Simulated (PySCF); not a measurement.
Cl2Ni (SMILES [Cl][Ni][Cl]), triplet, geometry from GFN2-xTB (such geometries of metal compounds can be far from the true shape).

PySCF was given this input:
```python
from pyscf import gto, scf, dft

mol = gto.Mole()
mol.atom = '''
    Ni    0.000000    0.000000    0.000000
    Cl    0.000000    0.000000    1.934826
    Cl   -0.000000   -0.000000   -1.934826
'''
mol.basis = '6-31g**'
mol.charge = 0
mol.spin = 2
mol.verbose = 4
mol.build()

mf = dft.UKS(mol)
mf.xc = 'wb97x'
mf.grids.atom_grid = (99, 590)
mf.grids.prune = None
mf.kernel()
```

Q: What does this run give for the HOMO energy, nuclear repulsion energy, Mulliken (on the basis functions themselves) charges in atom order?

A: 
* **HOMO energy**: -7.44 eV
* **nuclear repulsion energy**: 299.8941 Eh
* **Mulliken (on the basis functions themselves) charges in atom order**: Ni1 0.12, Cl2 -0.06, Cl3 -0.06

These values belong to the state on which the SCF converged, which isn't shown to be the lowest.
